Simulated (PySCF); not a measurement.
The aim was a calculation of O3 (SMILES O=[O+][O-]), singlet, at a GFN2-xTB geometry with MP2/6-31G** (PySCF).

Input for PySCF:
```python
from pyscf import gto, scf, mp

mol = gto.Mole()
mol.atom = '''
    O    -0.069457    1.073263   -0.188815
    O     0.003625   -0.005920    0.409754
    O     0.065833   -1.067343   -0.220940
'''
mol.basis = '6-31g**'
mol.charge = 0
mol.spin = 0
mol.verbose = 4
mol.build()

mf = scf.RHF(mol)
mf.max_cycle = 4
mf.kernel()

pt = mp.MP2(mf)
pt.kernel()
print('E(MP2) = %.10f' % pt.e_tot)
mf.analyze()
```

The log (banner, timings and long lists left out):

```
Init E(MP2) = -0.606256325444472
cycle = 1  E_corr(MP2) = -0.606612171297044  dE = -0.000355845853  norm(t2) = 0.000562558
cycle = 2  E_corr(MP2) = -0.606613208207487  dE = -1.03691044e-06  norm(t2) = 1.64775e-06
cycle = 3  E_corr(MP2) = -0.606613210186629  dE = -1.97914163e-09  norm(t2) = 4.52178e-09
E(RMP2) = -224.860525923738  E_corr = -0.606613210186629
E(SCS-RMP2) = -224.833604342614  E_corr = -0.579691629062665
E_corr(same-spin) = -0.171051026724564
E_corr(oppo-spin) = -0.435562183462065
E(MP2) = -224.8605259237
**** SCF Summaries ****
Total Energy =                        -224.253912713550960
Nuclear Repulsion Energy =              70.579467640804978
One-electron Energy =                 -448.195873344509437
Two-electron Energy =                  153.362492990153498
Two-electron Coulomb Energy =          177.727714872473229
DFT Exchange-Correlation Energy =      -24.365221882319730
HOMO-LUMO gap [eV] =                    12.645940646862970
**** MO energy ****
MO #1   energy= -20.9229777333982  occ= 2
MO #2   energy= -20.6977200587019  occ= 2
MO #3   energy= -20.6976225923977  occ= 2
MO #4   energy= -1.78550422515867  occ= 2
MO #5   energy= -1.45670985330396  occ= 2
MO #6   energy= -1.07230890322836  occ= 2
MO #7   energy= -0.842179868434294 occ= 2
MO #8   energy= -0.804406964567265 occ= 2
MO #9   energy= -0.803156111718822 occ= 2
MO #10  energy= -0.55552264366922  occ= 2
MO #11  energy= -0.530806923873973 occ= 2
MO #12  energy= -0.483806956357505 occ= 2
MO #13  energy= -0.0190772054521902 occ= 0
MO #14  energy= 0.347263176226357  occ= 0
MO #15  energy= 0.460009915594592  occ= 0
MO #16  energy= 0.929531624583184  occ= 0
MO #17  energy= 1.01849281324971   occ= 0
MO #18  energy= 1.03206819591018   occ= 0
MO #19  energy= 1.04027268122902   occ= 0
MO #20  energy= 1.10977072601448   occ= 0
 ** Mulliken pop on meta-lowdin orthogonal AOs  **
 ** Mulliken pop  **
 ** Mulliken atomic charges  **
charge of    0O =     -0.21339
charge of    1O =      0.42678
charge of    2O =     -0.21339
Dipole moment(X, Y, Z, Debye):  0.00665, -0.01086,  0.75158
```

Problem. Find the mistake and give the fix.

Solution. max_cycle is too small for the SCF. The run doesn't converge: `SCF not converged.`. Mend: leave the default of 50.
```diff
 mf = scf.RHF(mol)
-mf.max_cycle = 4
 mf.kernel()
```
The mended run converges to -224.85597 Eh.
